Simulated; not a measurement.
C₁₂H₁₆Se₂Zr⁻, that is ZrCp2(SeMe)2 with one electron more. Total charge -1; doublet. Geometry PBE-D4/def2-SVP, that of the neutral singlet; atoms count from 1.

| atom | x (Å) | y (Å) | z (Å) |
| --- | --- | --- | --- |
| Zr1 | -0.1050 | 0.4550 | 0.1994 |
| C2 | -0.3329 | 2.9442 | -0.2075 |
| C3 | 0.4928 | 2.7586 | 0.9415 |
| C4 | -0.3160 | 2.1987 | 1.9775 |
| C5 | -1.6353 | 2.0262 | 1.4641 |
| C6 | -1.6438 | 2.4848 | 0.1106 |
| H7 | -0.0162 | 3.3774 | -1.1641 |
| H8 | 1.5552 | 3.0219 | 1.0166 |
| H9 | 0.0130 | 1.9633 | 2.9964 |
| H10 | -2.4936 | 1.6181 | 2.0113 |
| H11 | -2.5050 | 2.4785 | -0.5678 |
| C12 | 1.0299 | -1.8068 | 0.1165 |
| C13 | 0.2958 | -1.7757 | 1.3389 |
| C14 | 0.8611 | -0.7653 | 2.1656 |
| C15 | 1.9676 | -0.1863 | 1.4624 |
| C16 | 2.0749 | -0.8358 | 0.2028 |
| H17 | 0.8390 | -2.4741 | -0.7317 |
| H18 | -0.5628 | -2.4047 | 1.5986 |
| H19 | 0.5248 | -0.5043 | 3.1762 |
| H20 | 2.6273 | 0.6073 | 1.8346 |
| H21 | 2.8226 | -0.6162 | -0.5677 |
| Se22 | -2.4963 | -0.6115 | -0.1317 |
| C23 | -2.2272 | -2.4139 | -0.8934 |
| H24 | -1.6470 | -2.3485 | -1.8325 |
| H25 | -3.2280 | -2.8290 | -1.1168 |
| H26 | -1.7132 | -3.0872 | -0.1811 |
| Se27 | 0.6276 | 0.9021 | -2.3010 |
| C28 | 1.2139 | -0.8089 | -3.1000 |
| H29 | 2.1389 | -1.1851 | -2.6228 |
| H30 | 1.4208 | -0.6109 | -4.1684 |
| H31 | 0.4169 | -1.5718 | -3.0266 |

In the def2 sets Zr takes a core potential; there is no spin–orbit coupling. Single mean-field runs in def2-TZVP are fitted with def2-universal-jkfit. The highest occupied level of the charge -1 doublet lies above zero (up to 0.89 eV). By energy differences its removal costs 0.38 eV (vertical, to the charge 0 singlet, at PBE0-D4/def2-TZVP); self-interaction error and the lack of diffuse functions both raise the level.

Problem. Estimate the Mulliken populations of the heavy atoms from the PBE0/def2-TZVP orbitals of the program.

Solution. 
| atom | charge (e) | spin (α − β) | d electrons |
| --- | --- | --- | --- |
| Zr1 | 0.76 | 0.81 | 2.32 |
| C2 | -0.15 | -0.02 | – |
| C3 | -0.22 | 0.01 | – |
| C4 | -0.17 | -0.02 | – |
| C5 | -0.18 | 0.05 | – |
| C6 | -0.21 | 0.04 | – |
| C12 | -0.22 | 0.05 | – |
| C13 | -0.15 | 0.01 | – |
| C14 | -0.23 | -0.02 | – |
| C15 | -0.19 | -0.02 | – |
| C16 | -0.16 | 0.02 | – |
| Se22 | -0.43 | 0.03 | – |
| C23 | -0.44 | 0.01 | – |
| Se27 | -0.44 | 0.03 | – |
| C28 | -0.44 | 0.00 | – |
Mulliken values and Mayer orders depend strongly on the basis.

Problem. Where does the spin sit?

Solution. Summed by element: Zr 0.81, C 0.12, H 0.01, Se 0.06, of 1 unpaired in all. Largest on single atoms: Zr1 0.81, C12 0.05, C5 0.05.

Problem. And the Mayer bond orders between bonded heavy atoms (over 0.3)?

Solution. Zr1–C12 0.34 (2.53 Å); Zr1–Se22 0.79 (2.64 Å); Zr1–Se27 0.78 (2.64 Å); C2–C3 1.31 (1.43 Å); C2–C6 1.32 (1.43 Å); C3–C4 1.24 (1.43 Å); C4–C5 1.27 (1.43 Å); C5–C6 1.24 (1.43 Å); C12–C13 1.25 (1.43 Å); C12–C16 1.23 (1.43 Å); C13–C14 1.34 (1.42 Å); C14–C15 1.24 (1.43 Å); C15–C16 1.32 (1.42 Å); Se22–C23 1.00 (1.98 Å); Se27–C28 1.00 (1.98 Å).
